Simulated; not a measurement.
This geometry of CH5BF2OS (11 atoms, charge 0, multiplicity 1) is a first-order saddle point.

These are results of an electronic-structure code, RKS PBE/def2-SVP, not measurements.

```xyz
11
Properties=species:S:1:pos:R:3
B -0.023 -0.965 0.487
S 1.967 -0.507 1.115
F 0.036 -1.761 -0.611
F -0.767 -1.402 1.530
H 1.001 0.594 0.481
O -0.261 0.495 0.149
C -0.779 0.854 -1.137
H 1.603 -0.178 2.387
H -1.809 0.456 -1.246
H -0.152 0.455 -1.962
H -0.815 1.958 -1.194
```

(1) Which two structures does it join? (They come from a converged band through this point; their orientation in space is the band's.)

(2) How far does it lie above each of them?

Answers

(1) Bonds broken: B1–S2, H5–O6. Bonds formed: S2–H5. CH5BF2OS becomes CH3BF2O + H2S.

Image 0:

```xyz
11
Properties=species:S:1:pos:R:3
B 0.217 -1.029 0.578
S 1.973 -0.799 1.291
F 0.201 -1.698 -0.613
F -0.787 -1.323 1.442
H 0.789 0.969 0.128
O -0.132 0.612 0.111
C -0.810 0.868 -1.138
H 1.542 -0.390 2.515
H -1.824 0.444 -1.038
H -0.288 0.383 -1.986
H -0.882 1.962 -1.289
```

Image 6:

```xyz
11
Properties=species:S:1:pos:R:3
B -0.699 -0.867 0.516
S 2.446 -0.180 0.881
F -0.579 -1.889 -0.341
F -0.702 -1.140 1.826
H 1.882 1.024 1.175
O -0.909 0.408 0.117
C -0.834 0.769 -1.256
H 1.829 -0.759 1.947
H -1.217 -0.035 -1.920
H 0.220 0.983 -1.537
H -1.438 1.685 -1.408
```

(2) 36.3 kJ/mol above the first and 75.5 kJ/mol above the second. This is the barrier of this one path; another mechanism may lie lower. The orbitals stay closed-shell, which can raise the energy where a bond breaks towards radicals; this wasn't checked here.

The run took 110 s on 2 threads of Intel(R) Xeon(R) 6975P-C (Granite Rapids), with other jobs on the host, peak memory 0.18 GiB.
